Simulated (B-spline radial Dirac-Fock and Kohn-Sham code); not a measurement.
**Es⁵⁺: non-radiative channels of the 3s vacancy**

System: the Es⁵⁺ ion, [Rn] 5f8.

Method: independent-particle radiative and Coulomb Auger rates from relativistic LDA hole-state orbitals, with Dirac-Fock energies. Computed with an atomic code on a B-spline grid. Kinetic energies are configuration averages from the vacuum level; the two-hole energies are estimated from single-hole states.

| transition | kinetic energy (eV) | width (meV) | share (%) |
| --- | --- | --- | --- |
| M1-M2O3 | 49.14 | 409 | 2.1 |
| M1-M2O4 | 173.5 | 240 | 1.2 |
| M1-M2O5 | 187.7 | 304 | 1.5 |
| M1-M3N3 | 250.2 | 625 | 3.2 |
| M1-M4N1 | 343.8 | 553 | 2.8 |
| M1-M5N1 | 592.5 | 741 | 3.7 |
| M1-M3N5 | 619.2 | 532 | 2.7 |
| M1-M4N3 | 898.1 | 233 | 1.2 |
| M1-M3N6 | 1022.3 | 4310 | 21.7 |
| M1-M3N7 | 1040.9 | 5110 | 25.8 |
| M1-M5N3 | 1147.1 | 264 | 1.3 |
| M1-M3O1 | 1171.7 | 234 | 1.2 |
| M1-M4N4 | 1205.2 | 184 | 0.9 |
| M1-M3O2 | 1254.0 | 249 | 1.3 |
| M1-M4N5 | 1267.8 | 213 | 1.1 |
| M1-M5N4 | 1451.6 | 249 | 1.3 |
| M1-M5N5 | 1517.8 | 326 | 1.6 |
| M1-M3O6 | 1621.7 | 243 | 1.2 |
| M1-M3O7 | 1624.0 | 281 | 1.4 |
| M1-M4N6 | 1674.7 | 210 | 1.1 |
| M1-M4N7 | 1690.0 | 204 | 1.0 |
| M1-M5N6 | 1920.5 | 263 | 1.3 |
| M1-M5N7 | 1940.2 | 377 | 1.9 |
| M1-N1N5 | 4008.7 | 212 | 1.1 |

Coster-Kronig rates are the weakest part of this model and often come out 1.5 to 2.5 times too large. The listed channels hold 84 % of the non-radiative rate. Summed by principal shells, of 19.8 eV in all: MMN 74.0 %, MMO 14.7 %, MNN 6.7 %, MNO 2.1 %, MMP 2.0 %, MNP 0.2 %.
